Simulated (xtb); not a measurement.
The aim was a geometry optimisation of Cl4Fe, charge -1, sextet, starting from a GFN2-xTB geometry (such geometries of metal compounds can be far from the true shape), atoms displaced at random by about 0.06 Å a coordinate with GFN2-xTB in xtb 6.7.1.

The xtb input:
```
$ xtb mol.xyz --gfn 2 --chrg -1 --uhf 5 --opt --iterations 3 --json

# file mol.xyz
5

Fe    -0.05695006    -0.06722876     0.04154011
Cl     1.68712663    -0.56711988    -1.16712164
Cl     0.74605247     0.37045998     2.10289817
Cl    -0.86707000     1.78816259    -0.91931134
Cl    -1.39051576    -1.66467890     0.16297050
```

Output, abridged:

```
          :  Broyden damping             0.4000000          :
          :  net charge                         -1          :
          :  unpaired electrons                  5          :
          ...................................................

 iter      E             dE          RMSdq      gap      omega  full diag
   1    -21.7133480 -0.217133E+02  0.639E+00    9.75       0.0  T
   2    -21.7056068  0.774120E-02  0.561E+00   10.61       1.0  T
   3    -21.7364730 -0.308662E-01  0.299E+00   10.19       1.0  T

   *** convergence criteria cannot be satisfied within 3 iterations ***

         #    Occupation            Energy/Eh            Energy/eV
      -------------------------------------------------------------
         1        2.0000           -0.9437647             -25.6811
       ...           ...                  ...                  ...
        15        2.0000           -0.2822227              -7.6797
        16        2.0000           -0.2810161              -7.6468
        17        1.0000           -0.2304625              -6.2712
        18        1.0000           -0.2287800              -6.2254
        19        1.0000           -0.2128939              -5.7931
        20        1.0000           -0.2077704              -5.6537
ERROR STOP

Error termination. Backtrace:
        21        1.0000           -0.2067538              -5.6261 (HOMO)
        22                          0.1676935               4.5632 (LUMO)
        23                          0.1677005               4.5634
        24                          0.1704032               4.6369
        25                          0.1709562               4.6520
        26                          0.1713810               4.6635
       ...                                ...                  ...
        45                          1.3115467              35.6890
      -------------------------------------------------------------
                  HL-Gap            0.3744472 Eh           10.1892 eV
             Fermi-level           -0.1376008 Eh           -3.7443 eV

########################################################################
[ERROR] Program stopped due to fatal error
-3- Single point calculation terminated
-2- xtb_calculator_singlepoint: Electronic structure method terminated
-1- scf: Self consistent charge iterator did not converge
########################################################################

abnormal termination of xtb
```

Problem. Why isn't this the intended calculation, and what should change?

Solution. --iterations 3 is too few SCF cycles. The run doesn't converge: `-1- scf: Self consistent charge iterator did not converge`. Mend: leave the default.
```diff
-$ xtb mol.xyz --gfn 2 --chrg -1 --uhf 5 --opt --iterations 3 --json
+$ xtb mol.xyz --gfn 2 --chrg -1 --uhf 5 --opt --json
```
The mended run converges to -21.73858 Eh at the optimised geometry.
